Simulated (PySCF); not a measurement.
Input for PySCF:
```python
from pyscf import gto, scf, dft

mol = gto.M(
    atom='''
Ge    0.44530051    0.15575641   -0.32213064
F     1.54210004   -1.08392845    0.24041058
F     0.42149800    1.21261510    1.06756035
C    -1.36677752   -0.66625539   -0.54005582
C    -2.36853671   -0.13637671    0.47730178
H     1.29118362    0.92091156   -1.31145310
H    -1.71681103   -0.48822871   -1.55615985
H    -1.22640600   -1.74110027   -0.41590898
H    -2.54123597    0.92823743    0.33443819
H    -3.31700899   -0.65969021    0.37182058
H    -1.99983522   -0.28672216    1.49022955
''',
    basis='def2-sv(p)',
    verbose=4,
    max_memory=1800,
)

mf = dft.RKS(mol)
mf.xc = 'pbe0'
mf = mf.density_fit(auxbasis='def2-universal-jkfit')
mf.kernel()
```

Q: What does this run give for the nuclear repulsion energy, total energy, Mulliken (on the basis functions themselves) charges in atom order?

A: 
```yaml
nuclear_repulsion_energy: 406.3362 Eh
total_energy: -2355.5474 Eh
Mulliken (on the basis functions themselves) charges in atom order: Ge1 0.91, F2 -0.40, F3 -0.41, C4 -0.51, C5 -0.34, H6 -0.01, H7 0.16, H8 0.17, H9 0.14, H10 0.14, H11 0.16
```
